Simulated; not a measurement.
A set of 12 reactions (ligand exchange), with CCSD(T)/CBS values in kJ/mol:

```json
{"reaction": "`O[SiH2]S[SiH2][SiH3]` + `[AlH2][O]CS` → `[AlH2][O]CS[SiH3]` + `O[SiH2]S[SiH3]`", "ΔE": "-55.9"}
{"reaction": "`C=C[SiH](O)[GeH2][OH]` + `NCF` → `[OH][GeH2][NH]CF` + `C=C[SiH2]O`", "ΔE": "-9.0"}
{"reaction": "`[AlH2][SiH2]BC[SiH3]` + `[OH][AlH2]` → `[AlH2][O][SiH2][AlH2]` + `BC[SiH3]`", "ΔE": "-93.4"}
{"reaction": "`CCO[SiH3]` + `CO[SiH](O)O` → `CO[SiH](O)O[SiH3]` + `CCO`", "ΔE": "-15.2"}
{"reaction": "`C=C[CH2][GeH]([F])[F]` + `O[SiH3]` → `[F][GeH]([F])[O][SiH3]` + `C=CC`", "ΔE": "-57.3"}
{"reaction": "`[BH2][GeH2][O][SiH2]F` + `C#CO` → `C#CO[SiH2]F` + `[BH2][GeH2][OH]`", "ΔE": "22.5"}
{"reaction": "`[CH3][Ge]([SiH3])([Cl])[Cl]` + H–F → `[CH3][Ge]([F])([SiH3])[Cl]` + HCl", "ΔE": "17.4"}
{"reaction": "`CO[SiH](F)[SeH]` + H–F → `F[SiH](F)[SeH]` + CH₃OH", "ΔE": "-32.1"}
{"reaction": "`B[As](C)[SiH3]` + `N[SiH2]F` → `BN[SiH2]F` + `C[AsH][SiH3]`", "ΔE": "-87.2"}
{"reaction": "`C[SiH2][GaH2]` + `[SiH3]CS` → `[SiH3]C[S][GaH2]` + `C[SiH3]`", "ΔE": "-93.9"}
{"reaction": "`C[SiH2][GeH2][OH]` + `N[SiH3]` → `[OH][GeH2][NH][SiH3]` + `C[SiH3]`", "ΔE": "-22.3"}
{"reaction": "`C[NH][AlH][Cl]` + HCl → `[Cl][AlH][Cl]` + CH₃NH₂", "ΔE": "-64.4"}
```

Computed with an electronic-structure code on PBE0-D4/def2-TZVP structures; ΔE is electronic, products minus reactants. CCSD(T)/CBS is the MP2 limit (def2-TZVPP, def2-QZVPP) plus CCSD(T) − MP2 in def2-TZVPP, frozen cores. This one scheme is used for every species. DFT in def2-TZVPP. B3LYP here is the variant with VWN-RPA as its local correlation; programs differ in this. For As, Ga, Ge, Se outer-core shells are correlated without core-valence functions, which leaves a few kJ/mol of doubt a bond. Scalar relativity is left out up to krypton. One conformer a species, not always the lowest. Close contacts that the SMILES don't draw, and that count in the energies: S···Al 2.54 Å in `[AlH2][O]CS`; S···Al 2.50 Å in `[AlH2][O]CS[SiH3]`; H···B 1.36 Å in `B[As](C)[SiH3]`.

Question: Give the mean, mean absolute and largest difference (level minus CCSD(T)/CBS, kJ/mol) for: PBE-D4, r2SCAN-D4, PBE0-D4, ωB97M-V, PBE, B3LYP, HF/def2-TZVPP, CCSD/def2-TZVPP, CCSD(T)/def2-TZVPP, HF/def2-QZVPP, SCS-MP2/def2-QZVPP, HF/CBS(def2), MP2/CBS(def2), CCSD/CBS(def2). (Best estimate.)

Answer: The calculation gave: 
```json
{"level": "PBE-D4", "mean": "9.6", "mean absolute": "10.7", "largest": "26.6"}
{"level": "r2SCAN-D4", "mean": "2.0", "mean absolute": "4.7", "largest": "12.5"}
{"level": "PBE0-D4", "mean": "6.4", "mean absolute": "6.9", "largest": "15.3"}
{"level": "ωB97M-V", "mean": "-1.1", "mean absolute": "2.5", "largest": "-5.7"}
{"level": "PBE", "mean": "8.1", "mean absolute": "11.4", "largest": "23.1"}
{"level": "B3LYP", "mean": "-3.1", "mean absolute": "7.2", "largest": "-20.7"}
{"level": "HF/def2-TZVPP", "mean": "-18.3", "mean absolute": "19.2", "largest": "-76.7"}
{"level": "CCSD/def2-TZVPP", "mean": "-3.2", "mean absolute": "5.0", "largest": "-16.1"}
{"level": "CCSD(T)/def2-TZVPP", "mean": "-1.2", "mean absolute": "2.8", "largest": "-5.7"}
{"level": "HF/def2-QZVPP", "mean": "-19.2", "mean absolute": "20.2", "largest": "-77.6"}
{"level": "SCS-MP2/def2-QZVPP", "mean": "-5.5", "mean absolute": "5.5", "largest": "-14.0"}
{"level": "HF/CBS(def2)", "mean": "-19.3", "mean absolute": "20.3", "largest": "-77.7"}
{"level": "MP2/CBS(def2)", "mean": "-0.5", "mean absolute": "5.0", "largest": "12.5"}
{"level": "CCSD/CBS(def2)", "mean": "-2.0", "mean absolute": "2.6", "largest": "-10.4"}
```

The largest T1 diagnostic in the set is 0.014, for `[AlH2][SiH2]BC[SiH3]` (customary mark 0.02).

CCSD(T)/CBS is a level of theory with its own doubt, and the functionals carry their triple-zeta basis error, so these figures describe this set and don't rank the functionals.

Wall-clock times of runs on species here (2 to 15 atoms): PBE0-D4/def2-TZVPP single point (45 runs), 0.15 to 11 s each on 2 to 4 threads, plus one NVIDIA H100 GPU for 5 of the runs; r2SCAN-D4/def2-TZVPP single point (45 runs), 0.5 to 18 s each on 2 to 4 threads, plus one NVIDIA H100 GPU for 5 of the runs; wB97M-V/def2-TZVPP single point (45 runs), 0.55 to 66 s each on 2 to 4 threads, plus one NVIDIA H100 GPU for 5 of the runs; MP2/def2-QZVPP single point (37 runs), 3 to 86 s each on 2 to 4 threads, plus one NVIDIA H100 GPU for 6 of the runs; CCSD(T)/def2-QZVPP single point (7 runs), 0.75 to 87 s each on 2 to 4 threads; PBE0-D4/def2-TZVP vibrational analysis (34 runs), 1.2 s to 5.6 min each on 2 to 4 threads, plus one NVIDIA H100 GPU for 3 of the runs. They ran on various AMD EPYC, Arm Neoverse and Intel Xeon processors (where recorded). Some hosts and some GPUs were shared, and the program was a development build.
